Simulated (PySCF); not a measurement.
H₃Si₂, charge +1, singlet, at a GFN2-xTB geometry (a state made from the parent by changing its charge); PySCF with SCAN/aug-cc-pVDZ.

A correct input:

Input for PySCF:
```python
from pyscf import gto, scf, dft

mol = gto.Mole()
mol.atom = '''
    Si    1.08973843   -0.57099265    0.15543880
    Si   -0.96008937    0.45684283   -0.11017245
    H     1.98893461    0.44226541   -0.48189672
    H    -1.79656936    1.60018563   -0.54775697
    H    -2.00745197   -0.44435350    0.39592494
'''
mol.basis = 'aug-cc-pvdz'
mol.charge = 1
mol.verbose = 4
mol.build()

mf = dft.RKS(mol)
mf.xc = 'scan'
mf.kernel()
```

It converges to -580.38921 Eh.

Edit:
```diff
 mol.basis = 'aug-cc-pvdz'
-mol.charge = 1
+mol.charge = 2
 mol.build()
```

Q: What happens when this is run?

A: The charge was typed as 2. The program stops before any SCF cycle: `RuntimeError: Electron number 29 and spin 0 are not consistent`.

Edit:
```diff
 mf = dft.RKS(mol)
-mf.xc = 'scan'
+mf.xc = 'scaan'
 mf.kernel()
```

Q: What happens when this is run?

A: The functional is misspelt as scaan. The program stops before any SCF cycle: `KeyError: "LibXCFunctional: name 'SCAAN' not found."`.

Edit:
```diff
 '''
-mol.basis = 'aug-cc-pvdz'
+mol.basis = 'augg-cc-pvdz'
 mol.charge = 1
```

Q: What does the program do after this edit?

A: The basis name is misspelt as augg-cc-pvdz. The program stops before any SCF cycle: `pyscf.lib.exceptions.BasisNotFoundError: augg-cc-pvdz`.

Edit:
```diff
-    H     1.98893461    0.44226541   -0.48189672
```

Q: What happens when this is run?

A: The line of atom 3 (H) was lost. The program stops before any SCF cycle: `RuntimeError: Electron number 29 and spin 0 are not consistent`.
